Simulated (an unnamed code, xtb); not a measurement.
**Isomers of CH4OSiTe in order of energy**

9 gas-phase structures of CH4OSiTe, found in a search over its isomers (lower ones may exist). Each was relaxed with GFN2-xTB:

A. `C[Si](=O)[TeH]`, a singlet
B. `CO[SiH]=[Te]`, a singlet
C. `C[Si@@H]1O[Te]1`, a singlet
D. `C[Si](O)=[Te]`, a singlet
E. `O=[SiH]C[TeH]`, a singlet
F. `C1O[SiH2][Te]1`, a singlet
G. a singlet given by its coordinates
H. a singlet given by its coordinates
I. `C[Te][SiH]=O`, a singlet

G (Å):

```yaml
atoms:
  - { symbol: C, position_ang: [0.4368, 0.3546, 0.2371] }
  - { symbol: O, position_ang: [3.2972, 1.0435, 1.1934] }
  - { symbol: Si, position_ang: [3.1500, 2.3973, 0.3090] }
  - { symbol: Te, position_ang: [0.8178, 2.2534, -0.7066] }
  - { symbol: H, position_ang: [-0.5540, 0.0300, -0.0412] }
  - { symbol: H, position_ang: [0.4764, 0.4423, 1.3160] }
  - { symbol: H, position_ang: [1.1466, -0.3923, -0.0959] }
  - { symbol: H, position_ang: [2.6552, 0.3410, 1.3090] }
```

Close contacts (Å): C1–Te4 2.15, O2–Si3 1.62, Si3–Te4 2.55, C1–H5 1.08, C1–H6 1.08, C1–H7 1.08, O2–H8 0.96.

H (Å):

```xyz
8

C     0.7289    1.2815   -0.2212
O     1.1494   -0.0232   -0.4333
Si    2.1353   -1.1083    0.2676
Te    3.1584   -0.0061    2.2980
H     0.2791    1.3910    0.7704
H    -0.0159    1.5314   -0.9794
H     1.5687    1.9789   -0.3028
H     2.3846    1.4269    1.9675
```

Close contacts (Å): C1–O2 1.39, O2–Si3 1.63, Si3–Te4 2.53, C1–H5 1.09, C1–H6 1.09, C1–H7 1.09, Te4–H8 1.66.

**Question.** Make a reasoned guess at their ranking by r2SCAN-D4/def2-SVP single-point energy.

**Answer.** Calculated order at r2SCAN-D4/def2-SVP: D (0.0), B (22.7), G (27.4), A (28.7), H (35.5), F (35.6), C (36.0), I (43.2), E (52.5) kcal/mol. Less than 1 kcal/mol parts H and F; F and C, so the order within those pairs means little.

Energies above the lowest of each column, in kcal/mol; the last columns are at PBE-D3(BJ)/def2-SVP geometries and were run for some of them only (a dash: not run or not comparable):

| structure | GFN2-xTB | HF/STO-3G | r2SCAN-D4/def2-SVP | PBE-D3(BJ)/def2-SVP | CCSD(T)/def2-SVP + ΔMP2/def2-TZVPP |
| --- | --- | --- | --- | --- | --- |
| D | 9.1 | 0.0 | 0.0 | 0.0 | 0.0 |
| B | 7.3 | 13.3 | 22.7 | 20.0 | 23.6 |
| G | 21.9 | 8.6 | 27.4 | 22.1 | 25.7 |
| A | 0.0 | 34.5 | 28.7 | – | – |
| H | 22.3 | 11.5 | 35.5 | – | – |
| F | 11.0 | 1.0 | 35.6 | – | – |
| C | 17.5 | 29.3 | 36.0 | – | – |
| I | 0.6 | 43.6 | 43.2 | – | – |
| E | 12.4 | 67.0 | 52.5 | – | – |

CCSD(T)/def2-SVP + ΔMP2/def2-TZVPP puts D lowest of those it was run on; GFN2-xTB picks A. Some further structures that were screened fall inside this span and aren't listed. Flexible structures stand in one conformer each, not always the lowest. Frequencies (PBE-D3(BJ)/def2-SVP) were run for B, D, G alone. The ΔMP2 step shifts differences by up to 4.6 kcal/mol, which makes them less sure. Atoms past krypton carry core potentials in the def2 sets, without spin–orbit terms. ΔMP2 is the change of the MP2 energy from the smaller to the larger basis.

Over these structures GFN2-xTB departs from r2SCAN-D4/def2-SVP by 12.5 kcal/mol on average once a common shift is removed. The r2SCAN-D4/def2-SVP energy: about 1.4 s on a shared host (unnamed code).

Hardware used for the timed runs behind this: one thread of Intel Xeon 6975P-C (Granite Rapids). The machines were shared with other jobs. The unnamed code was a development build.
